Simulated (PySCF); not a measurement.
Input of a run (PBE0-D3(BJ)/def2-SVP geometry optimisation, gas phase, def2 core potentials past Kr (PySCF 2.14.0)), started from GFN2-xTB:
```
{"job": {"xc": "PBE0", "basis": "def2-SVP", "d3": "d3bj", "grid": 1, "maxiter": 40, "kind": "geom"}, "charge": 0, "multiplicity": 1}
Pd     0.654650     0.640950     0.006190
H      1.990550     0.941380     0.600450
H      0.952740     1.963020    -0.619860
S     -1.680540     0.626500    -0.653930
C     -2.041920     2.341150    -1.126470
C     -1.866850     0.811260     1.153000
H     -1.393240     3.015760    -0.569310
H     -3.091480     2.545640    -0.922900
H     -1.845300     2.433880    -2.190500
H     -1.027500     1.404290     1.562570
H     -2.817620     1.298820     1.359040
H     -1.869300    -0.190020     1.582930
S      0.642870    -1.679820     0.708120
C      2.384330    -2.036310     1.078860
C      0.713170    -1.916550    -1.101250
H      3.023330    -1.413750     0.453800
H      2.569910    -3.094380     0.902720
H      2.548550    -1.799970     2.126030
H      1.252720    -1.073460    -1.574280
H      1.214390    -2.859150    -1.312090
H     -0.313450    -1.959250    -1.463090
```

Output (energies in Eh, forces in Eh/bohr):
```
step   0  E = -1084.25940572  max force = 0.019685
step   1  E = -1084.27103405  max force = 0.009998
step   2  E = -1084.27854272  max force = 0.005199
step   3  E = -1084.28244937  max force = 0.003416
step   4  E = -1084.28387533  max force = 0.002955
step   5  E = -1084.28467362  max force = 0.002922
step   6  E = -1084.28495908  max force = 0.001759
step   7  E = -1084.28514455  max force = 0.001013
step   8  E = -1084.28519597  max force = 0.000888
step   9  E = -1084.28521469  max force = 0.000869
step  10  E = -1084.28521920  max force = 0.000444
optimisation converged
```

**Question.** Summarise the run.

**Answer.** The energy falls by 0.702 eV over 11 energy and gradient evaluations, the largest force component goes from 0.0197 to 4.4e-04 Eh/bohr, and the atoms move by 0.637 Å rms after alignment. Among the bonds, Pd1–H2 and Pd1–H3 change most and about equally (+0.059 Å). Bonds longer at the end by more than 0.005 Å: 14 of 20; shorter: 6. Among the angles that change most is Pd1–S4–C6, from 80.1° to 105.2°. Among the dihedrals that turn most is Pd1–S13–C15–H21, from -90° to -64°. The energy never rose by more than 1e-6 Eh on the way. The first step brought 45 % of the lowering.

**Question.** What are the final bond lengths?

**Answer.** Pd1–H2 1.552 Å, Pd1–H3 1.552 Å, Pd1–S4 2.432 Å, Pd1–S13 2.431 Å, S4–C5 1.802 Å, S4–C6 1.806 Å, C5–H7 1.098 Å, C5–H8 1.100 Å, C5–H9 1.097 Å, C6–H10 1.099 Å, C6–H11 1.100 Å, C6–H12 1.099 Å, S13–C14 1.802 Å, S13–C15 1.806 Å, C14–H16 1.098 Å, C14–H17 1.100 Å, C14–H18 1.097 Å, C15–H19 1.099 Å, C15–H20 1.100 Å, C15–H21 1.099 Å. Numbering counts from 1 in the input's order; the species is `[H][Pd]([H])(<-[S](C)C)<-[S](C)C` (cis-PdH2(SMe2)2).

The run used 193 basis functions and 84 SCF cycles in all.

No frequency check.

The PBE0-D3(BJ)/def2-SVP geometry optimisation behind this (21 atoms in its input) took 7.2 min (wall time) on one thread (processor not recorded).
